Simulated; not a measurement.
All-electron atom: Cd VI in [Kr] 4d(3/2: 4, 5/2: 2) 5s1 (not the ground configuration).

Calculated with a radial shooting solver on a logarithmic mesh with Libxc functionals: Dirac Kohn-Sham, relativistic LDA (MacDonald-Vosko exchange, VWN5 correlation), spin-unpolarised, spherical densities, finite nucleus; Fermi nuclear charge, rms radius 4.6087 fm.

Energy parts (hartree):
part                        energy
total                  -5575.64319
kinetic                 5831.31011
electron-nucleus      -13398.89524
Hartree                 2131.02788
exchange-correlation    -139.08594

Orbitals (lengths in bohr, moments of r in powers of bohr):
\begin{tabular}{lrrr}
orbital & occ. & eigenvalue (hartree) & <r^2> \\ \hline
1s1/2 & 2 & -971.7006 & 0.001259 \\
2s1/2 & 2 & -147.0682 & 0.02049 \\
2p1/2 & 2 & -137.3286 & 0.01526 \\
2p3/2 & 4 & -130.3199 & 0.01658 \\
3s1/2 & 2 & -29.88132 & 0.1476 \\
3p1/2 & 2 & -25.94795 & 0.1425 \\
3p3/2 & 4 & -24.69310 & 0.1513 \\
3d3/2 & 4 & -17.67787 & 0.1317 \\
3d5/2 & 6 & -17.42129 & 0.1343 \\
4s1/2 & 2 & -6.77472 & 0.8395 \\
4p1/2 & 2 & -5.47471 & 0.9400 \\
4p3/2 & 4 & -5.24288 & 0.9951 \\
4d3/2 & 4 & -3.17082 & 1.374 \\
4d5/2 & 2 & -3.13637 & 1.399 \\
5s1/2 & 1 & -2.19449 & 4.336 \\
\end{tabular}

The highest occupied level is 5s1/2 at -59.715 eV. Summed over all electrons, <r^2> = 22.83 bohr^2, which gives a Langevin (diamagnetic) susceptibility term of -18.1 x 10^-6 cm^3/mol. The density falls to 0.001 e/bohr^3 at r = 3.13 bohr.

Time and hardware: the run behind this needed 0.1 s of wall time on one thread (processor not recorded).
